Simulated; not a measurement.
Reactions of `FC(F)Cl`.

Calculated with an electronic-structure code (gas phase, PBE0-D4/def2-TZVP geometries, no zero-point term in ΔE). CCSD(T)/CBS is the MP2 limit (def2-TZVPP, def2-QZVPP) plus CCSD(T) − MP2 in def2-TZVPP, frozen cores. This one scheme is used for every species, atoms too. Functionals use def2-TZVPP. B3LYP here is the variant with VWN-RPA as its local correlation; programs differ in this. No spin–orbit coupling; open shells (•) take unrestricted orbitals. Spin–orbit coupling would lower the free atoms: a little for C, Cl, F. For Br outer-core shells are correlated without core-valence functions, so the limit isn't a true one: a few kJ/mol of doubt a bond, and 10 to 20 or more in all where bonds break to atoms. Scalar relativity is left out up to krypton. Each species was taken in one conformer, which may not be the lowest.

```json
{"reaction": "`FC(F)Cl` + HBr → `FC(Cl)Br` + H–F", "revPBE-D4 (kcal/mol)": "3.1", "ωB97M-V (kcal/mol)": "6.1", "B3LYP-D4 (kcal/mol)": "5.2", "CCSD(T)/CBS(def2) (kcal/mol)": "2.8"}
{"reaction": "`FC(F)Cl` + `C#N` → `N#CC(F)F` + HCl", "revPBE-D4 (kcal/mol)": "-1.2", "ωB97M-V (kcal/mol)": "-1.3", "B3LYP-D4 (kcal/mol)": "-1.9", "CCSD(T)/CBS(def2) (kcal/mol)": "-1.7"}
{"reaction": "`FC(F)Cl` + `OCF` → `FCOC(F)F` + HCl", "revPBE-D4 (kcal/mol)": "-4.5", "ωB97M-V (kcal/mol)": "-7.3", "B3LYP-D4 (kcal/mol)": "-6.6", "CCSD(T)/CBS(def2) (kcal/mol)": "-7.3"}
{"reaction": "`FC(F)Cl` → C• + Cl• + 2 F• + H•", "revPBE-D4 (kcal/mol)": "421.2", "ωB97M-V (kcal/mol)": "419.8", "B3LYP-D4 (kcal/mol)": "413.2", "CCSD(T)/CBS(def2) (kcal/mol)": "417.0"}
{"reaction": "`FC(F)Cl` → `F[CH]F`• + Cl•", "revPBE-D4 (kcal/mol)": "86.6", "ωB97M-V (kcal/mol)": "89.9", "B3LYP-D4 (kcal/mol)": "83.4", "CCSD(T)/CBS(def2) (kcal/mol)": "89.1"}
{"reaction": "`FC(F)Cl` + `BO` → `BOC(F)Cl` + H–F", "revPBE-D4 (kcal/mol)": "1.6", "ωB97M-V (kcal/mol)": "2.1", "B3LYP-D4 (kcal/mol)": "1.8", "CCSD(T)/CBS(def2) (kcal/mol)": "-0.3"}
{"reaction": "`FC(F)Cl` + F• → `F[C](F)Cl`• + H–F", "revPBE-D4 (kcal/mol)": "-36.0", "ωB97M-V (kcal/mol)": "-30.6", "B3LYP-D4 (kcal/mol)": "-33.0", "CCSD(T)/CBS(def2) (kcal/mol)": "-32.9"}
{"reaction": "`FC(F)Cl` → `F[C](F)Cl`• + H•", "revPBE-D4 (kcal/mol)": "101.3", "ωB97M-V (kcal/mol)": "108.3", "B3LYP-D4 (kcal/mol)": "105.4", "CCSD(T)/CBS(def2) (kcal/mol)": "109.5"}
{"reaction": "`FC(F)Cl` + H₂O → `OC(F)Cl` + H–F", "revPBE-D4 (kcal/mol)": "-3.8", "ωB97M-V (kcal/mol)": "-2.9", "B3LYP-D4 (kcal/mol)": "-3.1", "CCSD(T)/CBS(def2) (kcal/mol)": "-3.8"}
{"reaction": "`FC(F)Cl` → `F[C]F` + HCl", "revPBE-D4 (kcal/mol)": "52.9", "ωB97M-V (kcal/mol)": "50.9", "B3LYP-D4 (kcal/mol)": "52.0", "CCSD(T)/CBS(def2) (kcal/mol)": "51.4"}
```

Largest T1 diagnostic: 0.017, for `F[C]F`.

Wall times of runs on species here (2 to 9 atoms): revPBE-D4/def2-TZVPP single point (16 runs), 0.15 to 3.7 s each on 2 to 4 threads; PBE-D4/def2-TZVPP single point (16 runs), 0.2 to 3.5 s each on 2 to 4 threads; B97M-V/def2-TZVPP single point (16 runs), 0.45 to 14 s each on 2 to 4 threads; CCSD(T)/def2-QZVPP single point (7 runs), 0.75 to 37 s each on 2 threads, plus one NVIDIA H100 GPU for one of the runs; MP2/def2-QZVPP single point (9 runs), 4.3 to 28 s each on 2 to 4 threads; PBE0-D4/def2-TZVP vibrational analysis (16 runs), 0.8 s to 2.7 min each on 2 to 4 threads. They ran on various AMD EPYC, Arm Neoverse and Intel Xeon processors (where recorded). Some hosts and some GPUs were shared, and the program was a development build.
